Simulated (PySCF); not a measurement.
These compounds are isomers of formula C7H10O.

A. `CCCc1ccoc1`
B. `C=CCC(=C)C(C)=O`
C. SMILES C=C/C=C/C(=C)OC
D. SMILES C1=C[C@@H](C=C)[C@@H](C)O1

Spectrum 1. ¹H NMR (500 MHz, computed): δ 6.90 (m, 1H), 6.61 (m, 1H), 6.08 (d, 1H), 5.60 (m, 1H), 5.48 (m, 1H), 4.32 (m, 1H), 4.18 (m, 1H), 3.82 (s, 3H). ¹³C{¹H} NMR (computed): δ 168.1 (C), 145.2 (CH), 138.7 (CH), 136.8 (CH), 126.2 (CH2), 91.0 (CH2), 56.0 (CH3).

Spectrum 2. ¹H NMR (500 MHz, computed): δ 7.51 (m, 1H), 7.37 (m, 1H), 6.53 (m, 1H), 2.56 (t, 2H), 1.48 (m, 2H), 0.90 (t, 3H). ¹³C{¹H} NMR (computed): δ 148.1 (CH), 145.6 (CH), 131.7 (C), 117.8 (CH), 30.5 (CH2), 27.2 (CH2), 14.1 (CH3).

Spectrum 3. ¹H NMR (500 MHz, computed): δ 6.76 (br s, 1H), 5.91 (m, 1H), 5.70 (br s, 1H), 5.53 (m, 1H), 5.46 (m, 1H), 3.24 (d, 2H), 2.41 (s, 3H). ¹³C{¹H} NMR (computed): δ 200.5 (C), 150.0 (C), 149.3 (CH), 134.9 (CH2), 124.5 (CH2), 44.9 (CH2), 30.7 (CH3).

Spectrum 4. ¹H NMR (500 MHz, computed): δ 6.32 (d, 1H), 6.12 (m, 1H), 5.35 (m, 1H), 5.27 (m, 1H), 4.86 (m, 1H), 4.77 (m, 1H), 3.74 (m, 1H), 1.27 (d, 3H). ¹³C{¹H} NMR (computed): δ 153.7 (CH), 149.4 (CH), 121.5 (CH2), 107.5 (CH), 82.5 (CH), 56.6 (CH), 20.4 (CH3).

How the numbers were obtained: GIAO PBE0/pcSseg-1 shieldings, geometry from GFN2-xTB, in PySCF (no relativistic terms, single conformer, no solvent, one averaged value for each set of equivalent atoms).

Shifts are taken against calculated references (same method and geometry level): TMS for ¹H (31.72 ppm), ¹³C (186.93 ppm). Where no couplings were computed, multiplicities follow the n + 1 count of equivalent neighbours, and m marks all less simple cases (inequivalent or close neighbours, rings, F or P nearby). Shifts are as computed. Against solution values, carbons near 30 ppm lie about +3 ppm off and those near 130 ppm about +5 ppm. Of 1211 compounds with measured shifts, 218 miss one by over three times the rms of a fit or turn the order of signals round; such compounds aren't used in these exercises.

Task: Which spectrum belongs to which compound?

Result: 1–C, 2–A, 3–B, 4–D.

- Spectrum 1 (C): 7 ¹³C signals; δC 168.1 is an alkene carbon bearing oxygen; δC 145.2 is an alkene CH.
- Spectrum 2 (A): 7 ¹³C signals; δC 30.5 is an sp3 CH2 on an aromatic ring; δC 27.2 is an sp3 CH2.
- Spectrum 3 (B): 7 ¹³C signals; δC 200.5 is a ketone carbonyl carbon; δC 150.0 is an α carbon of a C=C–C=O unit.
- Spectrum 4 (D): 7 ¹³C signals; δC 153.7 is an alkene carbon bearing oxygen; δC 149.4 is an alkene CH.

Time and hardware: 4 timed runs behind this (PBE0/pcSseg-1 NMR shielding; inputs of 18 atoms) took 26 to 52 s of wall time each, on one thread of Arm Neoverse V2 (where recorded). Some hosts were shared with other jobs, which can slow a run.
